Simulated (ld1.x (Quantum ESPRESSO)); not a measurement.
**Building the TM potential for potassium (K) (LDA (PZ), scalar-relativistic).**

* Element: potassium
* Generator: ld1.x (Quantum ESPRESSO) 7.5
* Type: norm-conserving Troullier–Martins (Kleinman–Bylander form)
* Functional: LDA (PZ)
* Relativity: scalar-relativistic
* Frozen core: [Ne]
* Valence charge: 9
* Reference configuration: 3s2 3p6 3d0 4s0 4p1
* Partial waves: 3s (bound): rc 1.85 bohr; 3p (bound): rc 1.95 bohr; 3d (bound, empty): rc 4.20 bohr; 4f channel at 0.5 Ry: rc 3.70 bohr
* Local potential: the f channel
* Core correction: a·sin(br)/r model core, default radius (core density twice the valence density)

Occupied shells without a wave of their own: 4p. They enter only through the test configuration that unscreens the potential, and ld1.x also counts them in the model core charge.

Calculated quality:

- Cutoffs needed: 30 Ry and 50 Ry (the cutoffs (Ry, on a coarse ladder) from which the occupation-weighted sum of valence levels, in a spherical-Bessel basis at the reference potential, stays within 10 and 1 mRy of its value at 400 Ry)
- Ghost test: no extra level below or beside the all-electron valence levels (s, p, d, f tested) (spherical-Bessel basis up to 400 Ry, 20 bohr box)
- Largest excitation error: -268 meV (all-electron minus pseudo) for 3s2 3p6 3d0 4s0 4p0, out of 7 test configurations

ld1.x takes every shell without a wave as core, so the model core holds the 4p electrons as well and exchange and correlation see them twice. This cancels in the reference configuration, but the file is broken for other ones, and its errors say nothing about a proper core correction.

Generation and tests took about 3 s on one core of a shared server CPU.
